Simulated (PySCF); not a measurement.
A series of related molecules.

All values: PBE0/pcSseg-1 (PySCF) at PBE0-D3(BJ)/def2-SVP geometries, gas phase, one conformer each.

Task: Rank by the highest Hirshfeld charge on any atom, highest value first.
A. `C[N+](C)(C)[AlH2-][N]1CCCC1`
B. `C=[CH][AlH2-][N+](C)(C)C`
C. `[AlH2-]([N+](C)(C)C)[F]`

Result: C (+0.391 e), A (+0.340 e), B (+0.315 e).

Task: Rank by the lowest Hirshfeld charge on any atom, lowest value first.
A. `C[N+](C)(C)[AlH2-][Cl]`
B. `C[N+](C)(C)[AlH2-][F]`
C. `C[N+](C)(C)[AlH2-][N]1CCCC1`
D. `C[N+](C)([AlH2-][CH]=C)C`

Result: B (-0.324 e), A (-0.254 e), C (-0.236 e), D (-0.211 e).

Task: Rank by dipole moment, highest first.
A. `[CH2:1]=[CH:2][AlH2-:3][N+:4]([CH3:5])([CH3:6])[CH3:7]` with C1–C2–Al3–N4 178°
B. `C[N+](C)(C)[AlH2-][Cl]`
C. `C[N+](C)(C)[AlH2-][F]`
D. `[CH3:1][N+:2]([CH3:3])([CH3:4])[AlH2-:5][N:6]1[CH2:7][CH2:8][CH2:9][CH2:10]1` with N2–Al5–N6–C7 98°, Al5–N6–C7–C8 126°, N6–C7–C8–C9 27°, C7–C8–C9–C10 -4°, C8–C9–C10–N6 -21°

Result: B (6.13 D), C (5.52 D), A (5.28 D), D (4.67 D).

All values together:

```
                     SMILES     formula  μ (D)  HOMO (eV)  LUMO (eV)  lowest IAO charge (e)  highest IAO charge (e)  lowest Hirshfeld charge (e)  highest Hirshfeld charge (e)
C[N+](C)(C)[AlH2-][N]1CCCC1   C7H19AlN2   4.67      -5.51       0.83             -0.548 (N)             +0.608 (Al)                   -0.236 (N)                   +0.340 (Al)
     C[N+](C)(C)[AlH2-][Cl]  C3H11AlClN   6.13      -7.52       0.54            -0.432 (Cl)             +0.607 (Al)                  -0.254 (Cl)                   +0.330 (Al)
      C[N+](C)(C)[AlH2-][F]   C3H11AlFN   5.52      -7.50       0.71             -0.608 (F)             +0.825 (Al)                   -0.324 (F)                   +0.391 (Al)
   C=[CH][AlH2-][N+](C)(C)C    C5H14AlN   5.28      -6.80       0.39             -0.475 (C)             +0.572 (Al)                   -0.211 (C)                   +0.315 (Al)
```

Conformers: `[CH3:1][N+:2]([CH3:3])([CH3:4])[AlH2-:5][N:6]1[CH2:7][CH2:8][CH2:9][CH2:10]1` with N2–Al5–N6–C7 98°, Al5–N6–C7–C8 126°, N6–C7–C8–C9 27°, C7–C8–C9–C10 -4°, C8–C9–C10–N6 -21°; `[CH2:1]=[CH:2][AlH2-:3][N+:4]([CH3:5])([CH3:6])[CH3:7]` with C1–C2–Al3–N4 178°.

Run times: 4 timed runs behind this (PBE0/pcSseg-1 NMR shielding; inputs of 17 to 29 atoms) took 20 s to 1.7 min of wall time each, on one thread of Intel Xeon 6975P-C or Intel Xeon Platinum 8259CL (where recorded). Some hosts were shared with other jobs.
